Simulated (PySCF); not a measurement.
# Correlation energy of Th⁷³⁺ (thorium, charge +73)

[Ne] 3s2 3p5, 2P determinant. Computed with PySCF 2.14 in an even-tempered Gaussian basis (16 s from 24 bohr⁻², ratio 2.5; 10 p from 31 bohr⁻², ratio 2.5; 4 d from 120 bohr⁻², ratio 2.7; 4 f from 190 bohr⁻², ratio 2.7), with the non-relativistic Hamiltonian (point nucleus). Frozen: 1s2; 15 electrons correlated; the 17 highest virtual orbitals of each spin left out.

| level | correlation energy (mhartree) |
| --- | --- |
| CCSD | -636.49 |
| (T) | -0.74 |
| CCSD(T) | -637.23 |

Diagnostics: T1 = 0.00034, D1 = 0.0017, largest double amplitude 0.019.

A non-relativistic calculation at this Z misses sizeable relativistic shifts. Spin-orbit coupling, absent here, splits the open shell strongly.

Cost of the coupled-cluster step: of the order of 17 core-seconds, for 15 correlated electrons.

At this charge a non-relativistic calculation is a model, useful for the Z dependence of the correlation energy.
